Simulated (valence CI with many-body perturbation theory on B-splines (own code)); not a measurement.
Ts¹⁰³⁺: key properties

Method: valence CI with perturbative core correlation (CI+MBPT): four valence electrons over a frozen Dirac-Fock core [Ne], a basis of 11 s, 11 p, 9 d, 7 f, 5 g, 2 h, 1 i functions for each j, with the one-electron correlation potential Σ1, the two-electron term Σ2, the three-electron term Σ3, Breit, model QED; selected CI, second order for the rest (own B-spline code, finite nucleus).

The last digits are not significant, and no measured levels were compared; by estimate large intervals hold to a few tenths of a per cent, small ones and those within an open d or f shell to about a per cent. The start configuration was taken from a lighter ion of the sequence.

Levels are named by their leading jj configuration (3d3/2^4 stands for four electrons in 3d with j = 3/2), which in mixed levels can hold well under half, so a name can repeat and another be missing.

Rates and lifetimes use the calculated energies. Strong lines usually hold to 10 to 20 %, long lifetimes can be off by a factor of two.

Task: What is the ground level?

Result: (3s^2 3p1/2^2) J=0, composition 67 % 3s2 3p2 3P + 33 % 3s2 3p2 1S.

Task: What is the ionisation energy?

Result: 21952 eV.

Task: What are the static dipole polarisabilities of the lowest levels?

Result: (3s^2 3p1/2^2) J=0 0.000101 bohr³, of which the core gives 5.07e-06.

Task: Name the longest-lived excited levels whose lifetime is computed, and their main decay.

Result: (3s^2 3p1/2 3d3/2) J=2 at 34356 × 10³ cm⁻¹ lives 31.6 ps, mostly by E1 to (3s^2 3p1/2 3p3/2) J=2; (3s^2 3p1/2 3p3/2) J=2 at 31286 × 10³ cm⁻¹ lives 19.1 ps, mostly by E2 to (3s^2 3p1/2^2) J=0; (3s 3p1/2^2 3p3/2) J=2 at 33851 × 10³ cm⁻¹ lives 13.6 ps, mostly by E1 to (3s^2 3p1/2 3p3/2) J=1.

Task: Where does the other parity begin?

Result: At (3s 3p1/2^2 3p3/2) J=2, 33851 × 10³ cm⁻¹.

Task: How well does LS coupling describe the low levels?

Result: Among the lowest 20 levels the leading LS term, summed over configurations, holds 58 % on average. For single configurations the figures are 55 % in LS and 93 % in jj coupling. Terms mix most in the J = 2 level at 42937 × 10³ cm⁻¹, where the leading one holds 27 %.

Run time: the calculation behind this needed 3.1 min of wall time on one thread of Arm Neoverse V2. The host was shared with other jobs.
